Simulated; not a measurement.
All-electron atom: Ni I in [Ar] 3d8 4s2.

Method: scalar-relativistic Kohn-Sham, exchange-only B88, spin-polarised, spherical densities, finite nucleus; open shells are filled with parallel spins first; Fermi nuclear charge, rms radius 3.7757 fm; computed with a radial shooting solver on a logarithmic mesh with Libxc functionals.

Energy parts (eV):
total: -41350.854
kinetic: 41955.859
electron-nucleus: -99297.951
Hartree: 17686.237
exchange: -1694.999

Orbitals (lengths in bohr, moments of r in powers of bohr; <r^-3> diverges for s and p1/2; r(max) is where P^2 peaks):
| orbital | occ. | eigenvalue (eV) | r(max) | <r^2> | <r^-3> | <r^4> |
|---|---|---|---|---|---|---|
| 1s up | 1 | -8213.687 | 0.03540 | 0.003935 | - | 0.00003982 |
| 1s down | 1 | -8213.686 | 0.03540 | 0.003935 | - | 0.00003982 |
| 2s up | 1 | -981.5488 | 0.2046 | 0.07088 | - | 0.008744 |
| 2s down | 1 | -980.3693 | 0.2045 | 0.07076 | - | 0.008714 |
| 2p up | 3 | -844.4831 | 0.1648 | 0.05695 | 624.2 | 0.006571 |
| 2p down | 3 | -843.5932 | 0.1647 | 0.05684 | 625.2 | 0.006541 |
| 3s up | 1 | -111.0531 | 0.6388 | 0.6318 | - | 0.6510 |
| 3s down | 1 | -108.5675 | 0.6393 | 0.6346 | - | 0.6583 |
| 3p up | 3 | -71.4422 | 0.6459 | 0.7140 | 79.95 | 0.9043 |
| 3p down | 3 | -69.0099 | 0.6467 | 0.7197 | 79.28 | 0.9232 |
| 3d up | 5 | -8.9299 | 0.6267 | 1.347 | 7.056 | 5.518 |
| 3d down | 3 | -6.7589 | 0.6311 | 1.501 | 6.784 | 7.515 |
| 4s up | 1 | -5.1740 | 2.211 | 9.237 | - | 155.3 |
| 4s down | 1 | -4.7718 | 2.280 | 9.969 | - | 182.4 |

The highest occupied level is 4s down at -4.772 eV. The electron density at the nucleus is 1.98e+04 e/bohr^3 (large components only). Summed over all electrons, <r^2> = 36.51 bohr^2, which gives a Langevin (diamagnetic) susceptibility term of -28.9 x 10^-6 cm^3/mol. The spin density at the nucleus is 0.148 e/bohr^3 (1s -0.019, 2s -1.376, 3s 0.762, 4s 0.781).

Time and hardware: the run behind this took 0.35 s of wall time on one thread (processor not recorded).
